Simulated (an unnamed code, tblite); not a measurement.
M(CO)(vinyl) with several metals: vertical EA (eV) at several levels, gas phase, relaxed structures; the unnamed code, xTB through tblite. Core potentials for Ag, Au in the def2 sets, no spin–orbit coupling. Raw xTB energies of ions are shifted by several eV. Singlets are spin-restricted. Names give formal oxidation states. The structures are stationary points that may keep the symmetry of their start. Remarks come from the PBE and PBE0 runs and from stability tests at other levels; not every state was tested. A HOMO above zero means that the electron is unbound at that level and held by the basis, or that self-interaction error raises the level; the energy of removing that electron tells which.

```csv
species,state,geometry,PBE-D4/def2-TZVPD,r2SCAN-D4/def2-TZVPD,PBE0-D4/def2-TZVPD,remarks
Ag(CO)(vinyl) (C3H3AgO),singlet to doublet,r2SCAN-D4/def2-SVP,0.40,0.43,0.38,HOMO above zero (-1 doublet)
Au(CO)(vinyl) (C3H3AuO),singlet to doublet,B3LYP-D4/def2-SVP,0.35,0.37,0.32,HOMO above zero (-1 doublet)
Cu(CO)(vinyl) (C3H3CuO),singlet to doublet,r2SCAN-D4/def2-SVP,0.44,0.47,0.44,HOMO above zero (-1 doublet)
```

Estimate the column for GFN1-xTB.

Ag(CO)(vinyl) (C3H3AgO) 5.27; Au(CO)(vinyl) (C3H3AuO) 5.47; Cu(CO)(vinyl) (C3H3CuO) 6.01.

Over the 3 species that have every level, the mean is 5.58 at GFN1-xTB, 0.40 at PBE-D4/def2-TZVPD, 0.42 at r2SCAN-D4/def2-TZVPD, 0.38 at PBE0-D4/def2-TZVPD.

Time and hardware: timed runs behind this (inputs of 8 atoms), on Arm Neoverse V1 or Arm Neoverse V2. Among them: B3LYP-D4/def2-SVP relaxation in the unnamed code, 23 s on 4 threads. Each time covers all that its run computed. The hosts were shared with other jobs. The unnamed code was a development build.
